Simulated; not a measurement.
The first iterations of a band of CH₆B₂S (10 atoms, charge 0, multiplicity 1).

Theory: RKS B3LYP/def2-SVP.

| Property | Result |
| --- | --- |
| movable images | 5 |
| climbing image | yes |
| spring | 5.0 eV/Å² |
| optimiser | quadratic models (default) |
| start path | IDPP |
| force threshold | 0.03 eV/Å |
| iteration limit | 60 |
| end points | relaxed |

Initial state:

```xyz
10
Properties=species:S:1:pos:R:3
B -0.786 1.302 -0.084
C -0.377 -0.029 0.617
B 1.020 -0.443 0.021
S 1.314 -1.811 -1.095
H -1.663 1.329 -0.915
H -0.202 2.329 0.168
H -0.161 0.203 1.679
H -1.131 -0.826 0.534
H 2.020 0.182 0.274
H 0.049 -2.289 -1.196
```

Final state:

```xyz
10
Properties=species:S:1:pos:R:3
B -0.788 1.294 -0.085
C -0.631 -0.209 0.296
B 0.547 -0.772 -0.583
S 2.185 -1.186 0.010
H -1.239 1.608 -1.161
H -0.430 2.171 0.666
H -0.479 -0.379 1.373
H -1.527 -0.749 -0.068
H 0.421 -0.940 -1.770
H 2.025 -0.890 1.324
```

| iteration | highest image above the first end (eV) | largest band force component (eV/Å) |
| --- | --- | --- |
| 1 | 0.339 | 1.294 |
| 2 | 0.224 | 1.341 |

Problem. Does the band converge within its limit, and where does its top end?

Solution. The forces met the threshold. It ended after 6 iterations with the highest image 0.100 eV above the first end. A vibrational analysis at the climbing image gives one clearly imaginary mode, 101i cm⁻¹: a first-order saddle point.

Time of the run: 110 s on 1 thread of Arm Neoverse V2, on a shared host, peak memory 0.17 GiB.
